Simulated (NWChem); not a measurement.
System: CH6AlClO; SMILES of its parts CO.[AlH2][Cl]

NWChem input:

```
start job
memory heap 200 mb stack 900 mb global 1100 mb
geometry units angstroms noautoz
  Al     1.043866    -0.300742     0.056327
  H      1.384337    -0.058425     1.604862
  H      2.198260    -0.356187    -1.053217
  Cl    -0.730406    -1.488568    -0.276352
  C     -0.909621     2.020150     0.128665
  O      0.276536     1.467879    -0.482978
  H     -0.681904     2.446523     1.126945
  H     -1.610012     1.171531     0.234063
  H     -1.350531     2.787760    -0.536139
  H      0.926244     2.162636    -0.703564
end
basis spherical
  Al library sto-3g
  H library sto-3g
  Cl library sto-3g
  C library sto-3g
  O library sto-3g
end
dft
  xc hfexch
  iterations 150
  mulliken
end
task dft energy
```

Parts of the log:

```
             Northwest Computational Chemistry Package (NWChem) 7.3.0
             --------------------------------------------------------

 C1  symmetry detected

                             Geometry "geometry" -> ""
                             -------------------------

 Output coordinates in angstroms (scale by  1.889725989 to convert to a.u.)

  No.       Tag          Charge          X              Y              Z
 ---- ---------------- ---------- -------------- -------------- --------------
    1 Al                  13.0000     1.09885770    -0.27629178     0.13701496
    2 H                    1.0000     1.50021766     0.03902691     1.65756848
    3 H                    1.0000     2.19600025    -0.28819805    -1.03042841
    4 Cl                  17.0000    -0.60209336    -1.59352559    -0.06622786
    5 C                    6.0000    -1.00688731     1.90585092     0.24644563
    6 O                    8.0000     0.18234729     1.41691072    -0.41138215
    7 H                    1.0000    -0.75896577     2.37906856     1.21845998
    8 H                    1.0000    -1.63949257     1.01493537     0.41345034
    9 H                    1.0000    -1.53417532     2.61932077    -0.41576222
   10 H                    1.0000     0.76939827     2.14718335    -0.68622572

 Effective nuclear repulsion energy (a.u.)     211.7516518995

  xc_inp: hfexch multiplicative factor not found.

                                 NWChem DFT Module
                                 -----------------

 Summary of "ao basis" -> "ao basis" (spherical)
 ------------------------------------------------------------------------------
       Tag                 Description            Shells   Functions and Types
 ---------------- ------------------------------  ------  ---------------------
 Al                          sto-3g                  5        9   3s2p
 H                           sto-3g                  1        1   1s
 Cl                          sto-3g                  5        9   3s2p
 C                           sto-3g                  3        5   2s1p
 O                           sto-3g                  3        5   2s1p

            General Information
            -------------------
          SCF calculation type: DFT
          Wavefunction type:  closed shell.
          No. of atoms     :    10
          No. of electrons :    50
           Alpha electrons :    25
            Beta electrons :    25
          Charge           :     0
          Spin multiplicity:     1
          Use of symmetry is: off; symmetry adaption is: off
          Maximum number of iterations: 150
          AO basis - number of functions:    34
                     number of shells:    22
          Convergence on energy requested:  1.00D-06
          Convergence on density requested:  1.00D-05
          Convergence on gradient requested:  5.00D-04

              XC Information
              --------------
                     Hartree-Fock (Exact) Exchange  1.000

      Superposition of Atomic Density Guess
      -------------------------------------

 Sum of atomic energies:        -807.17263600

      Non-variational initial energy
      ------------------------------

 Total energy =    -807.059709
 1-e energy   =   -1545.512598
 2-e energy   =     526.701236
 HOMO         =      -0.178354
 LUMO         =       0.325893

     ---------------------------------------------
      Total Density - Mulliken Population Analysis
     ---------------------------------------------

    Atom       Charge   Shell Charges
 -----------   ------   -------------------------------------------------------
    1 Al  13    11.76   2.00  1.98  5.77  1.02  0.99
    2 H    1     1.35   1.35
    3 H    1     1.35   1.35
    4 Cl  17    17.75   2.00  2.00  6.00  1.98  5.77
    5 C    6     5.75   1.99  1.25  2.50
    6 O    8     8.46   2.00  1.77  4.70
    7 H    1     0.98   0.98
    8 H    1     0.97   0.97
    9 H    1     0.98   0.98
   10 H    1     0.65   0.65

   convergence    iter        energy       DeltaE   RMS-Dens  Diis-err
 ---------------- ----- ----------------- --------- --------- ---------
 d= 0,ls=0.0,diis     1   -808.3691189261 -1.02D+03  2.03D-02  2.72D-01
 d= 0,ls=0.0,diis     2   -808.4311342209 -6.20D-02  4.08D-03  1.48D-02
 d= 0,ls=0.0,diis     3   -808.4341262695 -2.99D-03  1.44D-03  9.37D-04
 d= 0,ls=0.0,diis     4   -808.4344005400 -2.74D-04  1.96D-04  2.10D-05
 d= 0,ls=0.0,diis     5   -808.4344061040 -5.56D-06  5.03D-05  1.05D-06
 d= 0,ls=0.0,diis     6   -808.4344064504 -3.46D-07  1.13D-05  3.94D-08
 d= 0,ls=0.0,diis     7   -808.4344064647 -1.42D-08  1.49D-06  8.90D-10

         Total DFT energy =     -808.434406464669
      One electron energy =    -1544.759131092660
           Coulomb energy =      586.165628025568
    Exchange-Corr. energy =      -61.592555297050
 Nuclear repulsion energy =      211.751651899474

 Numeric. integr. density =        0.000000000000

                       DFT Final Molecular Orbital Analysis
                       ------------------------------------

 Vector   23  Occ=2.000000D+00  E=-3.421965D-01
              MO Center=  1.6D-02, -1.2D+00,  1.4D-01, r^2= 3.0D+00
   Bfn.  Coefficient  Atom+Function         Bfn.  Coefficient  Atom+Function
  ----- ------------  ---------------      ----- ------------  ---------------
    19      0.578539   4 Cl py               18      0.544444   4 Cl px
    10     -0.310921   2 H  s                 7     -0.239851   1 Al px
    11     -0.203043   3 H  s                17     -0.161876   4 Cl s
    15     -0.159819   4 Cl py               14     -0.151215   4 Cl px
     3      0.128353   1 Al px                8     -0.122617   1 Al py

[...]
```

Level: Hartree-Fock/STO-3G. Geometry: optimised at PBE-D3(BJ)/def2-SVP.
